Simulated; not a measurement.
A set of 12 reactions (ligand exchange), with CCSD(T)/CBS values in kJ/mol:

```
                                                                       reaction      ΔE
  `O[SiH2][Al]([OH])[OH]` + `[NH2][ZnH]` → `O[SiH2][NH][ZnH]` + `[OH][AlH][OH]`   -97.2
                        `C[SiH](N)[SiH2]O` + H₂Te → `O[SiH2][TeH]` + `C[SiH2]N`   -78.5
                              `CB(F)[SiH2]F` + `N=C=O` → `O=C=N[SiH2]F` + `CBF`  -134.5
    `NC(F)([SiH3])[SiH3]` + `OC(F)[SiH3]` → `FC([SiH3])O[SiH3]` + `NC(F)[SiH3]`  -101.0
                       `C[SiH2]N(C)[SiH3]` + H₂Te → `C[SiH2][TeH]` + `CN[SiH3]`    -5.9
                                                `CB(O)O` + H₂S → `CB(O)S` + H₂O    49.0
         `FC[SiH]([SiH3])[SiH3]` + `N=CCF` → `FC/C=N\[SiH3]` + `FC[SiH2][SiH3]`   -16.6
                           `C=C[SiH2][AlH2]` + CH₃OH → `CO[SiH2][AlH2]` + `C=C`   -80.8
`CC(C)(C)[O][In]([F])[Cl]` + `O[SiH3]` → `[F][In]([Cl])[O][SiH3]` + `CC(C)(C)O`    -5.4
                                `[F][GaH][SeH]` + `BN` → `B[NH][GaH][F]` + H₂Se    66.3
                                      `N[SiH2]F` + `C=CS` → `C=CS[SiH2]N` + H–F    85.0
                            `FCO[SiH2]F` + `N[SiH3]` → `F[SiH2]N[SiH3]` + `OCF`    21.1
```

Program: an electronic-structure code. Geometries: PBE0-D4/def2-TZVP. ΔE: electronic, gas phase. CCSD(T)/CBS adds triple-zeta CCSD(T) − MP2 to the extrapolated MP2 energy (def2 sets, frozen cores). This one scheme is used for every species. Functionals use def2-TZVPP. B3LYP here is the variant with VWN-RPA as its local correlation; programs differ in this. Elements past krypton have def2 core potentials. For Ga, In, Se, Te outer-core shells are correlated without core-valence functions, which leaves a few kJ/mol of doubt a bond. Scalar relativity is left out up to krypton. Each species was taken in one conformer, which may not be the lowest.

**Question.** Give the mean, mean absolute and largest difference (level minus CCSD(T)/CBS, kJ/mol) for: r2SCAN-D4, ωB97X-V, B2PLYP, PBE, r2SCAN, B3LYP, HF/def2-TZVPP, MP2/def2-TZVPP, SCS-MP2/def2-TZVPP, CCSD/def2-TZVPP, HF/def2-QZVPP, HF/CBS(def2), MP2/CBS(def2), CCSD/CBS(def2). (Estimate.)

**Answer.** Computed: 
| level | mean | mean absolute | largest |
| --- | --- | --- | --- |
| r2SCAN-D4 | 3.3 | 3.5 | 8.1 |
| ωB97X-V | 2.3 | 3.5 | 8.2 |
| B2PLYP | 0.1 | 4.7 | 12.2 |
| PBE | 7.5 | 11.0 | 28.7 |
| r2SCAN | 3.0 | 3.8 | 8.5 |
| B3LYP | 2.2 | 7.0 | 18.1 |
| HF/def2-TZVPP | -6.3 | 17.2 | 30.6 |
| MP2/def2-TZVPP | -3.1 | 3.6 | -10.6 |
| SCS-MP2/def2-TZVPP | -2.9 | 6.1 | -10.9 |
| CCSD/def2-TZVPP | 0.4 | 4.7 | 8.4 |
| HF/def2-QZVPP | -6.8 | 18.2 | 32.7 |
| HF/CBS(def2) | -6.9 | 18.3 | 33.0 |
| MP2/CBS(def2) | -4.4 | 5.0 | -12.6 |
| CCSD/CBS(def2) | -0.9 | 2.6 | 5.4 |

The largest T1 diagnostic in the set is 0.018, for `N=C=O` (customary mark 0.02).

CCSD(T)/CBS is a level of theory with its own doubt, and the functionals carry their triple-zeta basis error, so these figures describe this set and don't rank the functionals.

Wall times of runs on species here (2 to 17 atoms): PBE0-D4/def2-TZVPP single point (47 runs), 0.15 to 6 s each on 2 to 4 threads, plus one NVIDIA H100 GPU for 3 of the runs; r2SCAN-D4/def2-TZVPP single point (47 runs), 0.45 to 8.5 s each on 2 to 4 threads, plus one NVIDIA H100 GPU for 3 of the runs; CCSD(T)/def2-QZVPP single point (16 runs), 0.75 s to 5.6 min each on 2 to 4 threads, plus one NVIDIA H100 GPU for 5 of the runs; MP2/def2-QZVPP single point (29 runs), 4 to 50 s each on 2 to 4 threads, plus one NVIDIA H100 GPU for 3 of the runs; CCSD(T)/def2-TZVPP single point (45 runs), 0.25 s to 17 min each on 2 to 4 threads, plus one NVIDIA H100 GPU for 6 of the runs; PBE0-D4/def2-TZVP vibrational analysis (36 runs), 0.8 s to 3.5 min each on 2 to 4 threads, plus one NVIDIA H100 GPU for 2 of the runs. They ran on various AMD EPYC, Arm Neoverse and Intel Xeon processors (where recorded). Some hosts and some GPUs were shared, and the program was a development build.
